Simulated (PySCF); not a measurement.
**How the electrostatic solvation energy scales with the dielectric constant**

System: H3NSeZn, singlet, at a GFN2-xTB geometry (such geometries of metal compounds can be far from the true shape). Level: B3LYP/6-31G (PySCF). Sums are taken with unrounded values, so a last digit can differ.

IEF-PCM at a fixed geometry gives E(solvent) - E(gas) = -16.80 kcal/mol in acetonitrile (ε = 35.688). Other solvents: dichloromethane (ε = 8.93), tetrahydrofuran (ε = 7.4257), n-hexane (ε = 1.8819).

Q: Estimate the other solvents by scaling with f(ε) = (ε - 1)/(2ε + 1) (Onsager, for a dipole).

A: f = 0.4793 for acetonitrile; each estimate is -16.80 × f(ε)/0.4793.
| solvent | f(ε) | estimate (kcal/mol) | IEF-PCM run (kcal/mol) |
|---|---|---|---|
| dichloromethane | 0.4205 | -14.74 | -14.18 |
| tetrahydrofuran | 0.4054 | -14.21 | -13.54 |
| n-hexane | 0.1851 | -6.49 | -5.47 |
The scaling leaves out higher multipoles, the cavity's shape and the solute's polarisation. Cavity and dispersion terms are in neither column.
